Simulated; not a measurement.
CH3Li, triplet, at a GFN2-xTB geometry of the parent state (such geometries of metal compounds can be far from the true shape) (a higher spin typed on purpose: for a closed-shell molecule this is an excited state).

Input for the program:
Input:
```yaml
crystal:
  periodic: [false, false, false]
  atoms:
    - {symbol: Li, position_ang: [-1.20662055, -0.71723209, -1.05828569]}
    - {symbol: C, position_ang: [0.29200003, 0.17356889, 0.25610326]}
    - {symbol: H, position_ang: [0.88001435, -0.55142896, 0.87715171]}
    - {symbol: H, position_ang: [-0.10349501, 0.89346180, 1.01926889]}
    - {symbol: H, position_ang: [1.09134210, 0.76825007, -0.25818308]}
basis:
  gaussian:
    orbitals: cc-pVDZ
hamiltonian:
  xc: pbe0
magnetization: {spin_polarized: false, initial_magnetization: 2}
```

**Question.** What does this run give for the number of basis functions, <S^2>, total energy?

**Answer.** 
number of basis functions: 43
<S^2>: 2.000
total energy: -47.2169 Eh
